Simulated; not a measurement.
Onium cations: PBE0-D4/def2-SVP single points on relaxed structures, gas phase. Core potentials for I, no spin–orbit coupling. A dash marks a value that wasn't run or was left out as unsound. The structures are stationary points that may keep the symmetry of their start. Remarks come from the PBE and PBE0 runs and from stability tests at other levels; not every state was tested. HOMO above LUMO (over both spins in singlets and doublets, within one spin in higher multiplets; at PBE or PBE0), or a gap under 0.15 eV within one spin, warns that the state may not be the lowest or that an electron is smeared out.

| species | atoms | state | geometry | HOMO (eV) | LUMO (eV) | gap (eV) | vertical EA (eV) | vertical triplet (eV) | point group (within 0.1 Å) | remarks |
| --- | --- | --- | --- | --- | --- | --- | --- | --- | --- | --- |
| 1-ethyl-3-methylimidazolium (C6H11N2⁺) | 19 | singlet | r2SCAN-D4/def2-SVP | -12.15 | -4.94 | 7.21 | – | – | – | – |
| dibenziodolium (C12H8I⁺) | 21 | singlet | PBE-D4/def2-SVP | -10.76 | -6.86 | 3.90 | 5.34 | 2.73 | C2v | gap within one spin near zero at PBE or PBE0 (triplet) |
| bis(4-fluorophenyl)iodonium (C12H8F2I⁺) | 23 | singlet | r2SCAN-D4/def2-SVP | -11.26 | -6.07 | 5.19 | 4.61 | 3.91 | C2 | gap within one spin near zero at PBE or PBE0 (triplet) |
| N-butylpyridinium (C9H14N⁺) | 24 | singlet | PBE-D4/def2-SVP | -12.44 | -6.56 | 5.88 | – | – | Cs | gap within one spin near zero at PBE or PBE0 (triplet) |
| 1-butyl-3-methylimidazolium (C8H15N2⁺) | 25 | singlet | PBE0-D4/def2-SVP | -12.04 | -4.88 | 7.16 | – | – | – | – |
| (4-methoxyphenyl)phenyliodonium (C13H12IO⁺) | 27 | singlet | PBE-D4/def2-SVP | -10.20 | -5.66 | 4.54 | 4.26 | 3.45 | – | gap within one spin near zero at PBE or PBE0 (neutral doublet) |
| N-butyl-N-methylpyrrolidinium (C9H20N⁺) | 30 | singlet | r2SCAN-D4/def2-SVP | -12.52 | -2.82 | 9.70 | – | – | – | gap within one spin near zero at PBE or PBE0 (triplet) |
| tris(4-fluorophenyl)sulfonium (C18H12F3S⁺) | 34 | singlet | PBE-D4/def2-SVP | -10.79 | -5.04 | 5.75 | 3.77 | 3.97 | C3 | gap within one spin near zero at PBE or PBE0 (neutral doublet), HOMO above LUMO (neutral doublet), gap within one spin near zero at PBE or PBE0 (triplet) |

Problem. Estimate the rows for diphenyliodonium (C12H10I⁺) (singlet, PBE-D4/def2-SVP geometry); methyldiphenylsulfonium (C13H13S⁺) (singlet, PBE0-D4/def2-SVP geometry); phenacyltetrahydrothiophenium (C12H15OS⁺) (singlet, PBE-D4/def2-SVP geometry); (4-phenylthiophenyl)diphenylsulfonium (C24H19S2⁺) (singlet, PBE-D4/def2-SVP geometry).

Solution. 
| species | atoms | state | geometry | HOMO (eV) | LUMO (eV) | gap (eV) | vertical EA (eV) | vertical triplet (eV) | point group (within 0.1 Å) | remarks |
| --- | --- | --- | --- | --- | --- | --- | --- | --- | --- | --- |
| diphenyliodonium (C12H10I⁺) | 23 | singlet | PBE-D4/def2-SVP | -11.33 | -5.99 | 5.34 | 4.54 | 3.97 | – | – |
| methyldiphenylsulfonium (C13H13S⁺) | 27 | singlet | PBE0-D4/def2-SVP | -11.22 | -5.11 | 6.11 | 3.72 | 4.05 | – | – |
| phenacyltetrahydrothiophenium (C12H15OS⁺) | 29 | singlet | PBE-D4/def2-SVP | -10.61 | -5.41 | 5.20 | 3.85 | 3.29 | – | gap within one spin near zero at PBE or PBE0 (neutral doublet), gap within one spin near zero at PBE or PBE0 (triplet) |
| (4-phenylthiophenyl)diphenylsulfonium (C24H19S2⁺) | 45 | singlet | PBE-D4/def2-SVP | -9.23 | -4.66 | 4.57 | – | – | – | gap within one spin near zero at PBE or PBE0 (neutral doublet), HOMO above LUMO (neutral doublet) |

The gap (eV) runs from 3.90 (dibenziodolium) to 9.70 (N-butyl-N-methylpyrrolidinium). The vertical EA (eV) runs from 3.72 (methyldiphenylsulfonium) to 5.34 (dibenziodolium). The vertical triplet (eV) runs from 2.73 (dibenziodolium) to 4.05 (methyldiphenylsulfonium).

Time and hardware: 48 of the runs behind this (inputs of 19 to 45 atoms) needed 2.9 s to 8.9 min of wall time each (median 23 s), on 2 to 8 threads of various AMD EPYC, Arm Neoverse and Intel Xeon processors, plus one NVIDIA H100 GPU for 2 of the runs. For example: PBE0-D4/def2-SVP single point (26 runs, 19 to 45 atoms), 2.9 to 97 s each on 2 to 8 threads, plus one NVIDIA H100 GPU for one of the runs; PBE-D4/def2-SVP relaxation (7 runs, 21 to 45 atoms), 9 s to 2.1 min each on 2 to 8 threads, plus one NVIDIA H100 GPU for one of the runs; r2SCAN-D4/def2-SVP relaxation (3 runs, 19 to 30 atoms), 23 s to 3 min each on 4 threads; PBE0-D4/def2-SVP relaxation (2 runs, 25 to 27 atoms), 41 s to 8.9 min each on 4 threads. Launch command of the longest: `dft run in.yaml --threads 4 --pin off --events-out ev --progress --plain --max-ram 6963MiB`. This isn't a like-for-like benchmark. The hosts and some GPUs were shared with other jobs. The program was a development build.
